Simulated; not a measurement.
Reactions of C$_{2}$H$_{3}$ClO (`O=CCCl`).

Computed with an electronic-structure code on PBE0-D4/def2-TZVP structures; ΔE is electronic, products minus reactants. CBS: MP2 limit from def2 TZ/QZ plus the TZ coupled-cluster correction, frozen cores. This one scheme is used for every species, atoms too. DFT in def2-TZVPP. No spin–orbit coupling; open shells (•) take unrestricted orbitals. Spin–orbit coupling would lower the free atoms: a little for C, Cl, O. Each species was taken in one conformer, which may not be the lowest.

| reaction | ωB97X-V (kcal/mol) | HF/CBS(def2) (kcal/mol) | B2PLYP (kcal/mol) | CCSD(T)/CBS(def2) (kcal/mol) |
| --- | --- | --- | --- | --- |
| `O=CCCl` + `OCS` → `O=COCS` + `CCl` | -15.9 | -15.4 | -15.9 | -14.1 |
| `O=CCCl` + `CC(N)O` → `CC(O)NC=O` + `CCl` | -14.8 | -14.5 | -14.9 | -13.1 |
| `O=CCCl` + `CCOC(=O)CC` → `CCOC(=O)CCCCl` + `C=O` | 3.9 | 5.5 | 4.8 | 3.1 |
| `O=CCCl` → `CC(=O)Cl` | -15.7 | -12.7 | -16.7 | -15.4 |
| `O=CCCl` + H₂ → acetaldehyde + HCl | -22.2 | -26.4 | -23.1 | -22.3 |
| `O=CCCl` + `OCF` → `O=CCOCF` + HCl | 2.0 | 2.3 | 3.0 | 3.0 |
| `O=CCCl` → 2 C• + Cl• + 3 H• + O• | 653.4 | 458.2 | 645.7 | 651.7 |
| `O=CCCl` + `C=NC` → `C/N=C\CCl` + `C=O` | 6.0 | 6.9 | 5.9 | 5.4 |
| `O=CCCl` → `ClC1CO1` | 18.8 | 26.3 | 21.9 | 20.9 |

Largest T1 diagnostic: 0.015, for `C=O`.

Wall times of runs on species here: PBE0-D4/def2-TZVP vibrational analysis (13 runs), 0.15 s to 3 min each. They ran on 2 to 4 threads of various Arm Neoverse and Intel Xeon processors (where recorded). Some shared hosts; development build.
